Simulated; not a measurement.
Reactions of C4H11F2GaSi, SMILES `C[Si](C)(C)[CH2][Ga]([F])[F]`.

Computed with an electronic-structure code on PBE0-D4/def2-TZVP structures; ΔE is electronic, products minus reactants. CBS: MP2 limit from def2 TZ/QZ plus the TZ coupled-cluster correction, frozen cores. This one scheme is used for every species, atoms too. For atomizations the MP2-based limit and the directly extrapolated one differ by several kJ/mol either way, and by 10 to 25 for some Ge, Se and Sn compounds, so smaller differences from it don't rank the levels. DFT in def2-TZVPP. Open shells (•) are unrestricted, without spin–orbit coupling. Spin–orbit coupling would lower the free atoms: a little for C, F, Si; clearly for Ga. def2 core potentials past Kr. For Ga, Ge, In, Se outer-core shells are correlated without core-valence functions, so the limit isn't a true one: a few kJ/mol of doubt a bond, and 10 to 20 or more in all where bonds break to atoms. Scalar relativity is left out up to krypton. One conformer a species, not always the lowest.

```
                                                                                                                   reaction  PBE0-D4 (eV)  CCSD(T)/CBS(def2) (eV)
                                                           `C[Si](C)(C)[CH2][Ga]([F])[F]` → 4 C• + 2 F• + Ga• + 11 H• + Si•         75.06                   75.19
`C[Si](C)(C)[CH2][Ga]([F])[F]` + `C=C[N]([GeH3])[Si](C)(C)C` → `C[Si](C)(C)[N]([GeH3])[Si](C)(C)C` + `C=C[CH2][Ga]([F])[F]`         -0.44                   -0.54
                        `C[Si](C)(C)[CH2][Ga]([F])[F]` + `C[O][Zn][CH3]` → `[CH3][Zn][O][Si](C)(C)C` + `C[CH2][Ga]([F])[F]`         -1.58                   -1.71
                    `C[Si](C)(C)[CH2][Ga]([F])[F]` + `CC(C)(C)[O][Cu]` → `C[Si](C)(C)[O][Cu]` + `CC(C)(C)[CH2][Ga]([F])[F]`         -1.25                   -1.41
                                                       `C[Si](C)(C)[CH2][Ga]([F])[F]` + H₂ → `C[Si](C)(C)C` + `[F][GaH][F]`         -0.02                    0.05
                                            `C[Si](C)(C)[CH2][Ga]([F])[F]` + `OBF` → `C[Si](C)(C)OBF` + `[CH3][Ga]([F])[F]`         -0.88                   -0.95
                                            `C[Si](C)(C)[CH2][Ga]([F])[F]` + H₂Se → `[F][Ga]([F])[CH2][SeH]` + `C[SiH](C)C`          0.76                    0.76
          `C[Si](C)(C)[CH2][Ga]([F])[F]` + `C=[CH][In]([Cl])[Cl]` → `C=[CH][Ga]([F])[F]` + `C[Si](C)(C)[CH2][In]([Cl])[Cl]`         -0.02                   -0.06
                                               `C[Si](C)(C)[CH2][Ga]([F])[F]` + HCl → `C[Si](C)(C)[CH2][Ga]([F])[Cl]` + H–F         -0.38                   -0.37
                                               `C[Si](C)(C)[CH2][Ga]([F])[F]` + HCl → `C[Si](C)(C)Cl` + `[CH3][Ga]([F])[F]`         -1.03                   -1.02
```

Largest T1 diagnostic: 0.029, for `CC(C)(C)[O][Cu]`, so its coupled-cluster energy is less sure.

Wall-clock times of runs on species here (2 to 31 atoms): PBE0-D4/def2-TZVPP single point (26 runs), 0.05 to 22 s each on 2 to 11 threads, plus one NVIDIA H100 GPU for 11 of the runs; PBE0-D4/def2-TZVP relaxation (26 runs), 0.15 s to 3.1 min each on 2 to 11 threads, plus one NVIDIA H100 GPU for 12 of the runs; CCSD(T)/def2-TZVPP single point (22 runs), 0.1 s to 16 min each on 2 to 11 threads, plus one NVIDIA H100 GPU for 8 of the runs; PBE0-D4/def2-TZVP vibrational analysis (16 runs), 0.15 s to 4.7 min each on 2 to 4 threads, plus one NVIDIA H100 GPU for 3 of the runs. They ran on various AMD EPYC, Arm Neoverse and Intel Xeon processors (where recorded). Some hosts and some GPUs were shared, so the times are rough. The program was a development build.
